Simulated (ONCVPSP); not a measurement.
**Building the ONCV potential for polonium (PBE, scalar-relativistic).**

```json
{
  "Element": "Po",
  "Generator": "ONCVPSP 4.0.1",
  "Type": "optimised norm-conserving Vanderbilt (ONCV)",
  "Functional": "PBE",
  "Relativity": "scalar-relativistic",
  "Frozen core": "[Xe] 4f14",
  "Valence charge": "16",
  "Reference configuration": "5d10 6s2 6p3 (charge +1)",
  "Partial waves": "6s: rc 1.85 bohr, ncon 4, nbas 8, qcut 3.4 1/bohr, 1 projector; 6p: rc 2.00 bohr, ncon 4, nbas 7, qcut 3.5 1/bohr, 1 projector; 5d: rc 1.80 bohr, ncon 4, nbas 9, qcut 8.8 1/bohr, 2 projectors, debl 1.6 Ha",
  "Local potential": "polynomial inside 1.30 bohr (lpopt 5, dvloc0 3 Ha)",
  "Core correction": "Teter function, fcfact 2, rcfact 1.5"
}
```

Poles of the logarithmic derivatives, all-electron (AE) and pseudo (PS). s: poles at 1.5 (AE) and 1.2 (PS) Ha. p: poles at 2.2 (AE) and -1.2, 2.1 (PS) Ha. d: poles at -1.1 (AE) and -1.1 (PS) Ha. Test radii: s 1.88, p 2.03, d 1.83 bohr.

* Cutoffs needed: 27 Ha and 46 Ha (the cutoffs (Ha) at which the residual kinetic energy of the hardest occupied pseudo-wave falls to 1 and 0.1 mHa per electron)
* Ghost test: ghosts flagged at negative energy: s at -142.3 eV, p at -32.1 eV; no localised positive-energy state flagged; a true bound ghost makes a file unfit for plane-wave use
* Configuration tests: 1 of 4 tests not solved or not reliable
* rms error of d²Exc/dni dnj: 3.95 mHa without and 1.40 mHa with the model core

Cost: the ONCVPSP run behind this took 4.4 s on one thread (processor not recorded).
